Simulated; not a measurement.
The gradient vanishes at this geometry of [SiHF]+ (point group Cs).

```xyz
3

Si     0.0022    -0.0018     0.5693
H     -0.7964    -1.0167    -0.2634
F      0.7942     1.0185    -0.3059
```
Charge +1, spin multiplicity 2.

Q: Is this stationary point a minimum or a saddle point for PBE/def2-TZVP, unrestricted? Give the evidence from the Hessian.

A: Minimum. Harmonic wavenumbers (cm⁻¹): 623, 978, 1862. No other multiplicity that converged ends lower. At this point <S²> = 0.75.
